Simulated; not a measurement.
Reaction (hydrogenolysis of a C–N bond): `[CH3][Al]([F])[CH2]N` + H₂ → `[CH3][Al]([CH3])[F]` + NH₃

Computed with an electronic-structure code on PBE0-D4/def2-TZVP structures; ΔE is electronic, products minus reactants. CCSD(T)/CBS is the MP2 limit (def2-TZVPP, def2-QZVPP) plus CCSD(T) − MP2 in def2-TZVPP, frozen cores. This one scheme is used for every species. Functionals use def2-TZVPP. B3LYP here is the variant with VWN-RPA as its local correlation; programs differ in this. HSE06 is defined as in plane-wave codes. One conformer a species, not always the lowest.

Question: Is it downhill or uphill in electronic energy at CCSD(T)/CBS, and by how much? (Best estimate.)

Answer: the program gave: Downhill: ΔE = -134.9 kJ/mol.

Question: What do these levels give: PBE0-D4, HSE06-D4, CAM-B3LYP-D4, BLYP, r2SCAN, B3LYP, HSE06, HF/def2-SVP, CCSD/def2-SVP, CCSD/def2-TZVPP, MP2/CBS(def2), CCSD/CBS(def2)? (Best estimate.)

Answer: the program gave: PBE0-D4 -130.9, HSE06-D4 -130.9, CAM-B3LYP-D4 -133.0, BLYP -131.3, r2SCAN -132.8, B3LYP -135.9, HSE06 -134.1, HF/def2-SVP -142.2, CCSD/def2-SVP -128.1, CCSD/def2-TZVPP -137.8, MP2/CBS(def2) -135.9, CCSD/CBS(def2) -138.6 kJ/mol.

Question: What do rigid-rotor, harmonic-oscillator terms from PBE0-D4/def2-TZVP frequencies (298.15 K, 1 bar) make of the CCSD(T)/CBS value? (Best estimate.)

Answer: The calculation gave: ΔZPE = +15.8 kJ/mol, ΔH = -121.1 kJ/mol, ΔS = 37 J/(mol·K), ΔG = -132.0 kJ/mol. Modes under 50 cm⁻¹ make the entropy rough.

Largest T1 diagnostic among the species: 0.011.

Leaving LDA and LC-ωPBE aside and taking each functional with its dispersion term where it has one, the values, not all of them listed here, spread over 21.9 kJ/mol, from B97M-V to revPBE-D4. LDA lies +4.6 kJ/mol from PBE without D4. In def2-TZVPP, CCSD(T) changes the Hartree–Fock value by +14.5 kJ/mol (the triples alone add +3.7 kJ/mol) and MP2 changes it by +13.5 kJ/mol. From r2SCAN to r2SCAN0 (25 % exact exchange), in def2-TZVPP and without D4, ΔE moves by −4.4 kJ/mol.

Wall times of runs on species here (2 to 12 atoms): revPBE-D4/def2-TZVPP single point (4 runs), 0.1 to 2.3 s each; PBE-D4/def2-TZVPP single point (4 runs), 0.1 to 2.9 s each; CCSD(T)/def2-SVP single point (4 runs), 0.1 to 5.5 s each; B97M-V/def2-TZVPP single point (4 runs), 0.15 to 12 s each; PBE0-D4/def2-TZVP relaxation (4 runs), 0.15 to 23 s each; PBE0-D4/def2-TZVP vibrational analysis (4 runs), 0.15 s to 2.5 min each. They ran on 2 to 4 threads of AMD EPYC 7R13 or Arm Neoverse V1 (where recorded). Some hosts were shared, and the program was a development build.
